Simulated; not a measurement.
Stretching the C5–H7 bond in CH7BO (SMILES B.CO) (multiplicity 1 held, fragments rigid). Energies count from the point at 1.090 Å.
Geometry at that point (charge 0, multiplicity 1):
```
atom    x (Å)    y (Å)    z (Å)
----  -------  -------  -------
B     -1.2861  -0.2823  -0.5995
H     -1.7088  -0.7520   0.4302
H     -1.5722   0.8701  -0.7846
H     -1.3685  -1.0016  -1.5600
C      0.7950   0.5093   0.8131
O      0.3680  -0.2163  -0.3603
H      0.3460   0.0755   1.7062
H      0.4384   1.5256   0.6783
H      1.8823   0.4912   0.8649
H      0.6992  -1.1226  -0.3330
```

Restricted levels (R-, RO-) in cc, def2 and unpolarised 6-31G sets keep to the state of the molecule at rest. U- levels take the lowest unrestricted solution at each point, which mixes spins at long bonds. Active spaces are followed from a long bond inwards. Levels need not reach the same state.

Correlated levels freeze the cores.

Codes used: the program with Gaussian orbitals. Values without a source in brackets are computed.

Energies in eV.

```csv
R (Å),U-HF/cc-pVDZ,U-MP2/cc-pVDZ,U-CCSD/cc-pVDZ,R-CCSD(T)/cc-pVDZ,"FIC-MRCISD+Q on CASSCF(2,2)/cc-pVDZ"
0.872,1.34,1.45,1.46,1.47,1.46
0.981,0.26,0.31,0.32,0.33,0.32
1.090,0.00,0.00,0.00,0.00,0.00
1.199,0.19,0.14,0.13,0.12,0.12
1.308,0.61,0.51,0.49,0.47,0.48
1.471,1.44,1.26,1.21,1.18,1.19
1.635,2.34,2.07,1.98,1.93,1.94
1.907,3.31,3.73,3.16,3.01,3.01
2.179,3.67,4.34,4.02,3.78,3.78
2.506,3.82,4.60,4.54,4.30,4.33
2.942,3.88,4.70,4.72,4.50,4.64
3.487,3.89,4.73,4.76,4.41,4.75
```

Doubts at one or more of the structures used: a spin-contaminated determinant (U-HF/cc-pVDZ, U-MP2/cc-pVDZ, U-CCSD/cc-pVDZ); T1 above 0.05 (U-CCSD/cc-pVDZ); a restricted determinant that unrestricted orbitals would lower (R-CCSD(T)/cc-pVDZ); other coupled-cluster roots lie near (R-CCSD(T)/cc-pVDZ).
